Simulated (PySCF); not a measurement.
One of the candidates below gave these computed data.

All candidates are C5H12Si.

| technique | computed result |
| --- | --- |
| Rotational structure | rotational constants A, B, C: 11.073, 0.873, 0.855 GHz [GFN2-xTB] |
| UV, strongest line | among the 8 lowest singlet transitions: S2 at 7.47 eV (166 nm, f = 0.535) [TDDFT CAM-B3LYP/def2-SVPD] |
| UV, first state | lowest singlet excitation: 7.33 eV (169 nm, f = 0.023) [TDDFT CAM-B3LYP/def2-SVPD] |
| Triplet | lowest triplet excitation (Tamm–Dancoff): 4.50 eV [TDA CAM-B3LYP/def2-SVPD] |
| Dipole | 0.45 D [CAM-B3LYP/def2-SVPD] |
| Polarisability | 89.9 au [CAM-B3LYP/def2-SVPD] |

Gas-phase values; electronic properties from PySCF, density fitting. Levels stand in brackets. Isolated species at its GFN2-xTB geometry (one conformer only).

Problem. Which candidate is it?
A. `CCC[C@@H]1C[SiH2]1`
B. `CC(C)[C@H]1C[SiH2]1`
C. `C=C[Si](C)(C)C`
D. `C=CCCC[SiH3]`

Solution. D. It is `C=CCCC[SiH3]`. Numbering: `[CH2:1]=[CH:2][CH2:3][CH2:4][CH2:5][SiH3:6]`. Its formula, C5H12Si, gives 1 degree of unsaturation: 0 rings and 1 π bond in the structure found. The optimised geometry has point group C1 and is an asymmetric top.

The others, at the same levels:
- `CCC[C@@H]1C[SiH2]1` fails: its computed lowest singlet excitation is 6.22 eV (199 nm, f = 0.226) (against 7.33 eV), lowest triplet excitation (Tamm–Dancoff) is 4.82 eV (against 4.50 eV) and rotational constant A is 8.425 GHz (against 11.073 GHz).
- `C=C[Si](C)(C)C` fails: its computed lowest singlet excitation is 6.61 eV (188 nm, f = 0.005) (against 7.33 eV), strongest line among the 8 lowest singlet transitions is S2 at 7.20 eV (172 nm, f = 0.416) (against S2 at 7.47 eV) and static isotropic polarisability is 87.2 au (against 89.9 au).
- `CC(C)[C@H]1C[SiH2]1` fails: its computed lowest singlet excitation is 6.25 eV (198 nm, f = 0.202) (against 7.33 eV), lowest triplet excitation (Tamm–Dancoff) is 4.84 eV (against 4.50 eV) and static isotropic polarisability is 87.7 au (against 89.9 au).

Each candidate is one conformer, not necessarily the lowest. Dipoles, sizes and rotational constants follow the conformer. The torsions of the flexible species, by atom-mapped SMILES:
- `[CH2:1]=[CH:2][CH2:3][CH2:4][CH2:5][SiH3:6]`: C1–C2–C3–C4 -119°, C2–C3–C4–C5 180°, C3–C4–C5–Si6 180°
- `[CH3:1][CH2:2][CH2:3][C@@H:4]1[CH2:5][SiH2:6]1`: C1–C2–C3–C4 178°, C2–C3–C4–C5 -75°
- `[CH2:1]=[CH:2][Si:3]([CH3:4])([CH3:5])[CH3:6]`: C1–C2–Si3–C4 -103°
- `[CH3:1][CH:2]([CH3:3])[C@H:4]1[CH2:5][SiH2:6]1`: C1–C2–C4–C5 76°

Time and hardware: 4 timed runs behind this (TDDFT CAM-B3LYP/def2-SVPD; inputs of 18 atoms) took 69 to 95 s of wall time each, on one thread of Arm Neoverse N1 (where recorded). Some hosts were shared with other jobs.
